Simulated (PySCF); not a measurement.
**C₆ coefficients of unlike pairs at PBE0**

Calculated with PySCF 2.14 from the dipole response of each species, C₆(A,B) = (3/π) ∫ α_A(iu) α_B(iu) du, in atomic units, from isotropic polarisabilities. For ions this is the dispersion term alone; charge-induced terms of lower order in 1/R come first.

| species | configuration | basis | relativity | α (bohr³) | C₆ (like pair) |
| --- | --- | --- | --- | --- | --- |
| Ra(2+) | [Rn] (1S) | aug-cc-pwCVTZ-X2C (12s11p9d5f) | spin-free X2C | 13.55 | 119.3 |
| Si(2+) | [Ne] 3s2 (1S) | aug-cc-pwCVTZ (8s7p5d3f) | none | 11.92 | 41.31 |
| Sn(3+) | [Kr] 4d10 5s1 (2S) | x2c-QZVPPall with one added diffuse shell each of s, p, d, f type (14s10p8d5f1g) | spin-free X2C | 9.338 | 37.56 |
| Al | [Ne] 3s2 3p1 (2P) | aug-cc-pCVTZ-DK with one added diffuse shell each of s, p, d, f type (9s8p6d4f) | spin-free X2C | 62.91 | 558.9 |

(1) Estimate C₆ for Al with Ra(2+).

No spin-orbit coupling is included.

The other pairs:

| pair | C₆ |
| --- | --- |
| Al, Sn(3+) | 123.3 |
| Si(2+), Ra(2+) | 65.11 |
| Sn(3+), Si(2+) | 37.54 |
| Sn(3+), Ra(2+) | 66.17 |
| Al, Si(2+) | 144.3 |

Results:

(1) The integral gives 204.2. The combination rule 2 C_A C_B / (C_A α_B/α_A + C_B α_A/α_B) gives 197.8 and the geometric mean 258.2.
